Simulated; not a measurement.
Basis-set extrapolation for C$_{3}$H$_{11}$AlSi (`C[Si](C)(C)[AlH2]`) (PBE0-D4/def2-TZVP geometry, frozen core). Multiplicity 1, RHF reference.

|  | def2-TZVPP | def2-QZVPP |
| --- | --- | --- |
| HF | -650.931394 | -650.953003 |
| MP2 correlation | -0.744634 | -0.793105 |
| CCSD(T) correlation | -0.846538 | not run |

Energies in hartree. Use E(X) = E(∞) + A·exp(−7.88·√X) for Hartree–Fock and E(X) = E(∞) + B·X^(−2.97) for correlation, with X = 3 and 4, and add CCSD(T) minus MP2 of the smaller set to the MP2 limit.

What is the CCSD(T) energy at the basis-set limit?

HF limit: -650.953003 + (-0.021609) × 0.13774 = -650.95598. MP2 limit: -0.793105 + (-0.048471) × 0.74074 = -0.82901. Higher-order term: -0.846538 − (-0.744634) = -0.10190. Total: -651.88689 hartree, 68.4 kcal/mol below CCSD(T)/def2-TZVPP.

Wall-clock times of runs on this molecule (16 atoms): PBE0-D4/def2-TZVPP single point, 6 s; CCSD(T)/def2-TZVPP single point, 26 min. They ran on 4 threads of Arm Neoverse V2. The hosts were shared with other jobs. The program was a development build.
